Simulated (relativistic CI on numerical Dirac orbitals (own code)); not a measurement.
**Inner-shell lines of At⁵⁴⁺**

Computed by Dirac-Coulomb-Breit CI, KLI orbitals optimised for each configuration, QED by a radiative potential, unscaled Slater integrals (own radial code, finite nucleus).

Configuration list (outside the closed core 2s2 2p6 3s2 3p6 3d10): 1s2 4s2 4p, 1s 4s2 4p2, 1s 4s2 4p 5p, 1s2 4s 4p2, 1s 4s 4p3, 1s 4s 4p2 5p. Levels of other configurations are missing.

The table holds the strongest lines. The upper levels have an inner-shell vacancy. Auger decay, open to those above the ionisation limit, is not computed, and radiative decays to configurations outside the model are missing too. Absolute energies can be off by a few tenths of a per cent, so close lines can change order. LS names give the leading component, which can be well under half, for lower levels too. Brackets number the levels in order of energy.

| E (eV) | Upper | Lower | A (s⁻¹) | gA (s⁻¹) |
| --- | --- | --- | --- | --- |
| 95401.5 | 1s 4s 4p3 4P°_5/2 [16] | 1s2 4s 4p2 2D_5/2 [5] | 7.16e+14 | 4.30e+15 |
| 95410.3 | 1s 4s2 4p2 2D_5/2 [14] | 1s2 4s2 4p 2P°_3/2 [3] | 1.17e+15 | 7.01e+15 |
| 95412.7 | 1s 4s 4p3 2P°_3/2 [17] | 1s2 4s 4p2 2D_5/2 [5] | 1.37e+15 | 5.48e+15 |
| 95414.3 | 1s 4s 4p3 4P°_5/2 [16] | 1s2 4s 4p2 4P_3/2 [4] | 8.79e+14 | 5.28e+15 |
| 95613.3 | 1s 4s 4p3 2P°_3/2 [17] | 1s2 4s 4p2 4P_1/2 [2] | 2.62e+15 | 1.05e+16 |
| 95615.3 | 1s 4s 4p3 4D°_7/2 [25] | 1s2 4s 4p2 2D_5/2 [5] | 7.49e+14 | 6.00e+15 |
| 95615.8 | 1s 4s2 4p2 2P_1/2 [13] | 1s2 4s2 4p 2P°_1/2 [1] | 2.60e+15 | 5.19e+15 |
| 95624.3 | 1s 4s2 4p2 2D_3/2 [15] | 1s2 4s2 4p 2P°_1/2 [1] | 2.25e+15 | 9.00e+15 |
| 95626.3 | 1s 4s 4p3 4S°_3/2 [24] | 1s2 4s 4p2 4P_3/2 [4] | 3.20e+15 | 1.28e+16 |
| 95628.7 | 1s 4s 4p3 2P°_1/2 [18] | 1s2 4s 4p2 4P_1/2 [2] | 2.43e+15 | 4.87e+15 |
| 95629.2 | 1s 4s 4p3 2D°_5/2 [26] | 1s2 4s 4p2 2D_5/2 [5] | 3.08e+15 | 1.85e+16 |
| 95629.5 | 1s 4s2 4p2 2P_3/2 [21] | 1s2 4s2 4p 2P°_3/2 [3] | 3.83e+15 | 1.53e+16 |
| 95631.6 | 1s 4s 4p3 2D°_3/2 [32] | 1s2 4s 4p2 2P_1/2 [6] | 1.07e+15 | 4.27e+15 |
| 95637.4 | 1s 4s 4p3 4P°_3/2 [28] | 1s2 4s 4p2 2D_5/2 [5] | 1.15e+15 | 4.59e+15 |
| 96780.3 | 1s 4s 4p2 5p 4D°_7/2 [64] | 1s2 4s 4p2 2D_5/2 [5] | 5.18e+14 | 4.14e+15 |
| 96884.9 | 1s 4s 4p2 5p 4D°_7/2 [86] | 1s2 4s 4p2 2D_5/2 [5] | 5.38e+14 | 4.30e+15 |
| 96887.1 | 1s 4s 4p2 5p 4D°_5/2 [80] | 1s2 4s 4p2 4P_3/2 [4] | 7.24e+14 | 4.35e+15 |
| 96887.9 | 1s 4s 4p2 5p 2P°_3/2 [88] | 1s2 4s 4p2 2D_5/2 [5] | 1.03e+15 | 4.11e+15 |
| 96893.6 | 1s 4s 4p2 5p 4D°_7/2 [89] | 1s2 4s 4p2 2D_5/2 [5] | 5.44e+14 | 4.35e+15 |
| 96896.7 | 1s 4s2 4p 5p 2D_5/2 [61] | 1s2 4s2 4p 2P°_3/2 [3] | 1.13e+15 | 6.77e+15 |

Time and hardware: the calculation behind this took 0.42 s on one thread (processor not recorded).
